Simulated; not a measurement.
Effect of the nuclear size on the mendelevium ion Md3+, [Rn] 5f12. Method: Dirac Kohn-Sham, PBE, spin-unpolarised, spherical densities, finite nucleus; open shells are shared between the two j in proportion to 2j + 1; Fermi nuclear charge, rms radius 5.89 fm; computed with a radial shooting solver on a logarithmic mesh with Libxc functionals. The rms radius is varied about that value; shifts are against it.

rms radius (fm)  total energy shift (eV)  density at nucleus (e/bohr^3)  1s1/2 shift (meV)  2s1/2 shift (meV)  5p1/2 shift (meV)  6s1/2 shift (meV)  6p1/2 shift (meV)  5f7/2 shift (meV)  7s1/2 (empty) shift (meV)
5.0142                              -246                      1.489e+07             -92300             -17200              -32.5              -64.7              -5.14               4.93                      -10.4
5.3441                              -155                      1.423e+07             -58100             -10800              -20.5              -40.7              -3.24               3.11                      -6.54
5.8921                                 0                      1.328e+07              0.000              0.000              0.000              0.000              0.000              0.000                      0.000
6.3517                               133                      1.259e+07              50000               9320               17.7               35.0               2.80              -2.67                       5.62
7.1235                               364                       1.16e+07             136000              25400               48.5               95.4               7.66              -7.29                       15.3

Slopes of the eigenvalues against <r^2> in GHz/fm^2, as finite differences over the two radii next to the reference (eigenvalue slopes, not the field-shift constants of lines): 1s1/2 2220000, 2s1/2 414000, 5p1/2 784, 6s1/2 1550, 6p1/2 124, 5f7/2 -119, 7s1/2 (empty) 249.

Timing: 5 timed runs behind this needed 0.23 s of wall time each, on one thread (processor not recorded).
